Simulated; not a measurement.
V(NEt2)Me3 (C₇H₁₉NV). Charge 0, multiplicity 2. Geometry PBE-D4/def2-SVP; atoms count from 1.

```xyz
28

V     0.441    0.912    0.730
N    -0.333   -0.380   -0.299
C    -0.944   -0.097   -1.594
C    -0.103   -0.543   -2.796
C    -0.225   -1.779    0.105
C    -1.552   -2.390    0.573
H    -1.121    0.998   -1.652
H    -1.957   -0.564   -1.647
H     0.899   -0.068   -2.770
H     0.043   -1.642   -2.818
H    -0.600   -0.256   -3.744
H     0.204   -2.389   -0.726
H     0.516   -1.837    0.932
H    -1.960   -1.819    1.432
H    -2.314   -2.386   -0.233
H    -1.407   -3.444    0.889
C    -0.413    2.745    0.536
H     0.109    3.493    1.175
H    -1.496    2.737    0.790
H    -0.294    3.053   -0.528
C     2.335    0.982   -0.002
H     2.838    1.745    0.638
H     2.383    1.319   -1.061
H     2.883    0.019    0.094
C     0.491    0.461    2.714
H     0.868    1.344    3.277
H     1.211   -0.375    2.862
H    -0.499    0.164    3.124
```

Problem. Estimate the Mulliken populations from the PBE0/def2-TZVP orbitals of the program.

Solution. 
| atom | charge (e) | spin (α − β) | d electrons |
| --- | --- | --- | --- |
| V1 | 1.04 | 1.29 | 3.24 |
| N2 | -0.32 | -0.10 | – |
| C3 | -0.12 | 0.01 | – |
| C4 | -0.38 | 0.00 | – |
| C5 | -0.11 | 0.01 | – |
| C6 | -0.38 | 0.00 | – |
| H7 | 0.12 | 0.00 | – |
| H8 | 0.11 | 0.00 | – |
| H9 | 0.13 | 0.00 | – |
| H10 | 0.12 | 0.00 | – |
| H11 | 0.13 | 0.00 | – |
| H12 | 0.11 | 0.00 | – |
| H13 | 0.11 | 0.00 | – |
| H14 | 0.13 | 0.00 | – |
| H15 | 0.12 | 0.00 | – |
| H16 | 0.12 | 0.00 | – |
| C17 | -0.72 | -0.08 | – |
| H18 | 0.14 | 0.01 | – |
| H19 | 0.14 | 0.01 | – |
| H20 | 0.14 | 0.00 | – |
| C21 | -0.69 | -0.08 | – |
| H22 | 0.13 | 0.00 | – |
| H23 | 0.13 | 0.01 | – |
| H24 | 0.13 | 0.01 | – |
| C25 | -0.72 | -0.08 | – |
| H26 | 0.14 | 0.01 | – |
| H27 | 0.14 | 0.00 | – |
| H28 | 0.13 | 0.01 | – |
Mulliken values depend strongly on the basis.

Problem. Where does the spin sit?

Solution. Summed by element: V 1.29, N -0.10, C -0.24, H 0.06, of 1 unpaired in all. Largest on single atoms: V1 1.29, N2 -0.10, C17 -0.08.

Problem. And the Mayer bond orders between heavy atoms (over 0.3)?

Solution. V1–N2 1.17 (1.82 Å); V1–C17 0.91 (2.03 Å); V1–C21 0.91 (2.03 Å); V1–C25 0.91 (2.04 Å); N2–C3 0.94 (1.46 Å); N2–C5 0.93 (1.46 Å); C3–C4 1.00 (1.53 Å); C5–C6 1.00 (1.53 Å).
